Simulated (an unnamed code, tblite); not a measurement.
Forces on C₁₄H₂₀, a nanocrystal cut from cubic diamond at its PBE-D4/def2-SVP geometry. Total charge 0; singlet.

The xTB rows come from tblite. Single mean-field runs in def2-TZVP are fitted with def2-universal-jkfit.

GFN2-xTB (tblite), largest force 0.57 eV/Å:

```xyz
34
positions Å, forces eV/Å
C     1.116    2.027   -0.143    0.098    0.232    0.051
C    -1.293   -1.264    1.469    0.046    0.045   -0.052
C     0.946   -0.166    1.121    0.108    0.165   -0.243
C    -1.136    0.917    0.221    0.222    0.106   -0.194
C    -0.091    1.000   -2.089   -0.076    0.084   -0.232
C    -0.263   -1.194   -0.827    0.174    0.222   -0.136
C     1.987   -0.081   -1.190    0.226   -0.073   -0.102
C    -1.987    0.081    1.190   -0.225    0.073    0.101
C     0.263    1.194    0.827   -0.174   -0.222    0.136
C     1.293    1.264   -1.469   -0.046   -0.045    0.052
C     0.091   -1.000    2.089    0.076   -0.084    0.232
C    -1.116   -2.027    0.143   -0.099   -0.232   -0.051
C     1.136   -0.917   -0.221   -0.222   -0.106    0.194
C    -0.946    0.166   -1.121   -0.108   -0.165    0.243
H     2.108    2.240    0.311   -0.489   -0.175   -0.233
H     0.630    3.009   -0.328    0.196   -0.531    0.063
H    -1.910   -1.867    2.170    0.270    0.264   -0.306
H     1.946    0.023    1.572   -0.458   -0.102   -0.176
H    -1.641    1.889    0.022    0.202   -0.445    0.109
H    -0.601    1.962   -2.312    0.267   -0.470    0.178
H     0.018    0.463   -3.056   -0.020    0.224    0.523
H    -0.138   -1.748   -1.785   -0.074    0.225    0.443
H     2.996    0.090   -0.756   -0.541   -0.049   -0.171
H     2.137   -0.639   -2.140   -0.143    0.289    0.469
H    -2.137    0.639    2.140    0.143   -0.288   -0.469
H    -2.996   -0.091    0.756    0.541    0.050    0.171
H     0.138    1.748    1.785    0.074   -0.225   -0.443
H     1.910    1.867   -2.170   -0.270   -0.264    0.307
H    -0.018   -0.463    3.057    0.019   -0.223   -0.523
H     0.601   -1.962    2.312   -0.267    0.470   -0.178
H    -0.629   -3.009    0.328   -0.196    0.530   -0.063
H    -2.108   -2.240   -0.311    0.489    0.175    0.233
H     1.640   -1.889   -0.022   -0.202    0.446   -0.109
H    -1.946   -0.023   -1.573    0.458    0.102    0.177
```

PBE0-D4/def2-TZVP (unnamed code), largest force 0.52 eV/Å:

```
C 0.051 0.130 0.039
C -0.046 -0.046 0.053
C 0.121 0.071 -0.043
C 0.031 0.118 -0.082
C -0.054 0.042 -0.129
C 0.069 0.027 -0.126
C 0.127 -0.052 -0.051
C -0.126 0.051 0.051
C -0.069 -0.028 0.126
C 0.047 0.046 -0.053
C 0.053 -0.042 0.130
C -0.052 -0.131 -0.040
C -0.031 -0.117 0.081
C -0.120 -0.071 0.043
H -0.442 -0.115 -0.208
H 0.206 -0.451 0.073
H 0.289 0.283 -0.329
H -0.453 -0.087 -0.203
H 0.227 -0.440 0.091
H 0.234 -0.427 0.118
H -0.037 0.229 0.444
H -0.058 0.249 0.434
H -0.462 -0.065 -0.183
H -0.085 0.255 0.423
H 0.086 -0.255 -0.423
H 0.462 0.065 0.183
H 0.058 -0.249 -0.434
H -0.289 -0.283 0.329
H 0.037 -0.229 -0.444
H -0.235 0.427 -0.118
H -0.206 0.451 -0.072
H 0.442 0.115 0.207
H -0.227 0.440 -0.092
H 0.453 0.086 0.203
```

CAM-B3LYP-D4/def2-TZVP (unnamed code), largest force 0.60 eV/Å:

```
C 0.105 0.261 0.071
C -0.121 -0.118 0.137
C 0.244 0.090 0.020
C -0.038 0.237 -0.102
C -0.099 0.088 -0.259
C 0.080 -0.048 -0.243
C 0.253 -0.096 -0.107
C -0.253 0.095 0.107
C -0.080 0.048 0.243
C 0.121 0.118 -0.138
C 0.099 -0.087 0.260
C -0.106 -0.262 -0.071
C 0.038 -0.237 0.101
C -0.243 -0.090 -0.020
H -0.510 -0.123 -0.239
H 0.244 -0.515 0.087
H 0.331 0.323 -0.376
H -0.528 -0.105 -0.228
H 0.257 -0.513 0.111
H 0.269 -0.494 0.127
H -0.047 0.270 0.507
H -0.072 0.283 0.507
H -0.528 -0.078 -0.217
H -0.090 0.293 0.488
H 0.091 -0.293 -0.488
H 0.528 0.079 0.218
H 0.072 -0.283 -0.507
H -0.331 -0.323 0.376
H 0.047 -0.270 -0.507
H -0.269 0.494 -0.127
H -0.244 0.515 -0.087
H 0.509 0.123 0.239
H -0.257 0.514 -0.112
H 0.528 0.105 0.228
```

Wall times with 34 atoms in the input: PBE0-D4/def2-TZVP single point in the unnamed code, 10 s on one NVIDIA H100 GPU, with 2 threads; CAM-B3LYP-D4/def2-TZVP single point in the unnamed code, 16 s on one NVIDIA H100 GPU, with 2 threads. They ran on 2 threads of AMD EPYC 7R13, plus one NVIDIA H100 GPU. Each time covers all that its run computed. The hosts and some GPUs were shared with other jobs. The unnamed code was a development build.
